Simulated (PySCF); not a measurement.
Ligand exchange on a metal centre used in film growth or etching (Zr N(CH3)2-Br). Isolated molecules, 0 K electronic values unless said otherwise. One relaxed conformer stands for each flexible species; it need not be the lowest.

The HOMO from two functionals at the same geometries (PBE-D3(BJ)/def2-SVP), both in PySCF: PBE-D3(BJ)/def2-TZVP and TPSSh-D3(BJ)/def2-TZVP. 

```tsv
species	PBE-D3(BJ)/def2-TZVP (eV)
1 of 4 N(CH3)2 replaced by Br ([Zr(N(CH3)2)3(Br)])	-5.26
3 of 4 N(CH3)2 replaced by Br ([Zr(N(CH3)2)(Br)3])	-6.16
4 of 4 N(CH3)2 replaced by Br	-7.66
```

Question: What does TPSSh-D3(BJ)/def2-TZVP give for each?

Answer: 
- 1 of 4 N(CH3)2 replaced by Br ([Zr(N(CH3)2)3(Br)]): -5.82
- 3 of 4 N(CH3)2 replaced by Br ([Zr(N(CH3)2)(Br)3]): -6.74
- 4 of 4 N(CH3)2 replaced by Br: -8.27
Over these rows, drawn at random from the members with no instability flagged (it was tested for open shells, ions and some series alone), PBE minus TPSSh-D3(BJ): mean +0.58 eV, from +0.56 eV to +0.61 eV.
